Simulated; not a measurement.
Results of a calculation; reference values are marked as such.
All-electron atom: the protactinium ion Pa58+ in [Ar] 3d10 4s2 4p3. Level of theory: Dirac Kohn-Sham, BLYP, spin-unpolarised, spherical densities, finite nucleus; open shells fill j = l - 1/2 first; Fermi nuclear charge, rms radius 5.6995 fm (a radial shooting solver on a logarithmic mesh with Libxc functionals).

Normalised radial functions P(r) = r R(r) (large component), r in bohr:

| r | 4s1/2 |
|---|---|
| 0.0007009 | 0.2553 |
| 0.0009966 | 0.3218 |
| 0.001429 | 0.4011 |
| 0.002031 | 0.4862 |
| 0.002911 | 0.5713 |
| 0.00414 | 0.6338 |
| 0.005934 | 0.6432 |
| 0.008437 | 0.5516 |
| 0.01209 | 0.3011 |
| 0.0172 | -0.1187 |
| 0.02465 | -0.6410 |
| 0.03505 | -0.9714 |
| 0.05023 | -0.6981 |
| 0.07142 | 0.3201 |
| 0.1024 | 1.3403 |
| 0.1467 | 0.8226 |
| 0.2086 | -1.1818 |
| 0.2991 | -2.2276 |
| 0.4252 | -1.2107 |
| 0.6095 | -0.2067 |
| 0.8667 | -0.0091 |

4s1/2: eigenvalue -4118.8 eV, 3 radial nodes at r = 0.0158, 0.0651, 0.172 bohr, <r> = 0.293 bohr, 90 % of the charge inside 0.415 bohr.

Time and hardware: the run behind this needed 0.09 s (wall time) on one thread (processor not recorded).
